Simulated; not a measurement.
C2H5BSi, SMILES `C#CB[SiH3]`, charge 0, multiplicity 1.

(1) Give a relaxed structure at PBE0-D4/def2-TZVP (the Gaussian-basis code of the program). (An estimate is asked.)

## Answers

(1) Computed: 
Cartesian coordinates in Å:
```
C -0.607 -1.236 2.115
C -0.554 -0.344 1.297
B -0.457 0.726 0.256
Si 0.604 0.364 -1.422
H -0.658 -2.015 2.840
H -1.006 1.769 0.454
H 0.079 -0.857 -2.096
H 0.572 1.490 -2.393
H 2.025 0.104 -1.052
```
Point group Cs.
This is one stationary point; other conformers may exist.

Wall-clock time of a run on this molecule: PBE0-D4/def2-TZVP vibrational analysis, 94 s. It ran on 2 threads of Arm Neoverse V2. Shared host; development build.
